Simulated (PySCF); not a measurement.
Compound: (EtZn-mu-F)2, C₄H₁₀F₂Zn₂ (singlet state).
Cartesian coordinates in Å at the PBE0-D3(BJ)/def2-SVP level; atoms count from 1:
```
atom  x, y, z in Å
Zn1   -1.3402    0.5828    0.6686
C2    -2.4634    1.3879    2.0506
C3    -1.7020    1.9156    3.2649
F4    -0.8112   -1.1561   -0.0042
Zn5    0.3793   -0.5993   -1.4383
C6     1.5157   -1.4244   -2.7974
C7     2.8872   -1.8693   -2.2959
F8    -0.1515    1.1391   -0.7655
H9    -3.0385    2.2019    1.5770
H10   -3.2060    0.6338    2.3616
H11   -2.3792    2.3720    4.0078
H12   -1.1502    1.1172    3.7869
H13   -0.9644    2.6870    2.9905
H14    0.9633   -2.2863   -3.2099
H15    1.6241   -0.7092   -3.6304
H16    3.4855   -1.0260   -1.9150
H17    3.4828   -2.3451   -3.0951
H18    2.8125   -2.6047   -1.4785
```

The closed-shell ground state was solved at several levels (PySCF, density fitting, gas phase, non-relativistic).

```
                          level  basis functions  HOMO (eV)  LUMO (eV)  gap (eV)  dipole (D)
     PBE/pcJ-1 (pcSseg-1 on Zn)              352      -6.06      -1.32      4.74        0.12
 PBE0/pcSseg-1 (pcSseg-2 on Zn)              298      -7.28      -0.45      6.83        0.11
B3LYP/pcSseg-1 (pcSseg-2 on Zn)              298      -7.08      -0.76      6.32        0.10
  PBE/pcSseg-1 (pcSseg-2 on Zn)              298      -6.11      -1.32      4.79        0.05
```

Problem. Estimate the row for CAM-B3LYP/def2-SVPD, a basis of 274 functions; the other rows only guide the guess.

Solution. HOMO -8.67 eV, LUMO 0.02 eV, gap 8.69 eV, dipole 0.11 D.

Problem. Over all these levels, which gives the widest orbital gap and which the narrowest?

Solution. CAM-B3LYP/def2-SVPD (range-separated hybrid) has the widest, 8.69 eV, and PBE/pcJ-1 (pcSseg-1 on Zn) (GGA) the narrowest, 4.74 eV. Functional and basis both differ between the two, so the spread mixes both effects.

Problem. In the pcSseg-1 (pcSseg-2 on Zn) basis, how does the gap go with the fixed share of exact exchange?

Solution. PBE (0 %) 4.79 eV; B3LYP (20 %) 6.32 eV; PBE0 (25 %) 6.83 eV. Each rise in the share widens the gap here.

Problem. How far do the dipole and the HOMO energy spread over the levels?

Solution. The dipole runs from 0.05 to 0.12 D (mean 0.10 D) and the HOMO from -8.67 to -6.06 eV.

Wall times with 18 atoms in the input: B3LYP/pcSseg-1 Zn:pcSseg-2 NMR shielding, 32 s; PBE/pcSseg-1 Zn:pcSseg-2 NMR shielding, 32 s; PBE/pcJ-1 Zn:pcSseg-1 indirect spin-spin coupling, 38 s; PBE0/pcSseg-1 Zn:pcSseg-2 NMR shielding, 47 s; TDDFT CAM-B3LYP/def2-SVPD, 78 s. They ran on 2 threads of Intel Xeon 6975P-C. The times give a sense of scale, and aren't a controlled comparison. The hosts were shared, so the times are rough.
